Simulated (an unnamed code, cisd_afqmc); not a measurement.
Species: CH$_{2}$ClF, charge 0, singlet. CH2ClF (chloro(fluoro)methane, SMILES FCCl).
B3LYP-D3(BJ)/def2-TZVP minimum from the unnamed code:
```
C
F 1 1.3648
H 1 1.0869 2 109.13
H 1 1.0869 3 112.77 2 -121.45
Cl 1 1.7846 3 107.69 4 -118.67
```

Atomisation energy term by term, kcal/mol (programs: unnamed code, cisd_afqmc). Radicals and triplets start from unrestricted determinants; spin-orbit coupling is neglected. Cores are frozen in correlated methods. Rows without X2C or -DK are non-relativistic. AFQMC is phaseless with a CISD trial state; ± is one standard error, without the phaseless bias. Outlying blocks are dropped, and bars are widened where a walk drifts. Over all cases where full CI ran beside it in this data, AFQMC minus full CI had a median of +0.1 mEh and passed +0.4 mEh in a tenth of the cases. CBS(X,Y): correlation extrapolated as X^-3, Hartree-Fock from the larger set (Q,5: extrapolated as (X+1)exp(-9√X)). A bracket is a step between two methods taken in the basis named. 'core' is core correlation in cc-pwCVTZ (1s frozen past Ne), 'X2C' scalar relativity in cc-pVTZ-DK, both at CCSD(T). Where a partner has so few electrons that a lower coupled-cluster level is exact, that level stands in.

```
term                                                basis  kcal/mol
-----------------------  --------------------------------  --------
Hartree-Fock                 CBS(cc-pV(Q+d)Z,cc-pV(5+d)Z)    284.15
CCSD correlation             CBS(cc-pV(Q+d)Z,cc-pV(5+d)Z)    109.42
(T)                          CBS(cc-pV(Q+d)Z,cc-pV(5+d)Z)      8.50
CCSDT(Q) - CCSD(T)                            cc-pV(D+d)Z      0.44
core correlation                                cc-pwCVTZ      1.25
scalar relativity                         X2C, cc-pVTZ-DK     -0.54
minus zero-point energy  B3LYP-D3(BJ)/def2-TZVP, harmonic    -19.39
sum: D0                                                       383.8
```

The step beyond CCSD(T) by other levels: AFQMC/CISD in cc-pV(D+d)Z 0.19 ± 0.26; AFQMC/CISD in cc-pV(T+d)Z 0.78 ± 0.26 kcal/mol.
